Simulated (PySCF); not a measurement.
The same groups moved round the core (azulene boryl). All species are isolated molecules in the gas phase. One relaxed conformer stands for each flexible species; it need not be the lowest. Strings in code marks are SMILES.

The brightest of the four lowest singlets (TDA) from two functionals at the same geometries (PBE0-D3(BJ)/def2-SVP), both in PySCF: PBE-D3(BJ)/def2-TZVP and ωB97X-D3(BJ)/def2-TZVP. Excitations are Tamm–Dancoff values on a coarser integration grid. The basis has no diffuse functions, so Rydberg states are missing or too high.

| species | PBE-D3(BJ)/def2-TZVP (eV) |
|---|---|
| `Bc1ccc2cccc-2cc1` | 3.38 |
| `Bc1cccc2cccc-2c1` | 3.24 |
| `c12cccc-1ccccc2B` | 3.68 |

### Question
What does ωB97X-D3(BJ)/def2-TZVP give for each?

### Answer

- `Bc1ccc2cccc-2cc1`: 5.41
- `Bc1cccc2cccc-2c1`: 5.36
- `c12cccc-1ccccc2B`: 4.83
Over these rows, drawn at random from the members with no instability flagged (it was tested for open shells, ions and some series alone), PBE minus ωB97X-D3(BJ): mean -1.76 eV, from -2.12 eV to -1.15 eV.
